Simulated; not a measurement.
Values are calculated unless marked as measured or tabulated.
The rhenium ion Re2+, 73 electrons, occupied as [Kr] 4d10 4f14 5s1 5p6 5d5 6p1 (not the ground configuration). Code: a radial shooting solver on a logarithmic mesh with Libxc functionals. Model: Dirac Kohn-Sham, LDA (Slater exchange, Perdew-Wang correlation), spin-unpolarised, spherical densities, point nucleus; open shells fill j = l - 1/2 first.

Spin-orbit splittings of the eigenvalues, e(l+1/2) - e(l-1/2), with zeta = 2 splitting/(2l+1) and mean radii in bohr:

shell  occ.  splitting (eV)  zeta (eV)  <r> j=l-1/2  <r> j=l+1/2
2p        6            1438      958.9      0.06248      0.07055
3p        6           312.3      208.2       0.1871       0.2020
3d       10           67.84      27.13       0.1765       0.1811
4p        6           73.09      48.73       0.4451       0.4788
4d       10           13.51      5.404       0.4934       0.5048
4f       14           2.531     0.7233       0.5725       0.5809
5p        6           11.54      7.691        1.120        1.216
5d        5           1.150     0.4600        1.650        1.700
5f        0        0.007450   0.002129        5.419        5.433
6p        1           1.401     0.9337        3.053        3.279
6d        0          0.1449    0.05795        4.838        4.921
7p        0          0.3973     0.2648        6.471        6.842

The run behind this took 0.22 s (wall time) on one thread (processor not recorded).
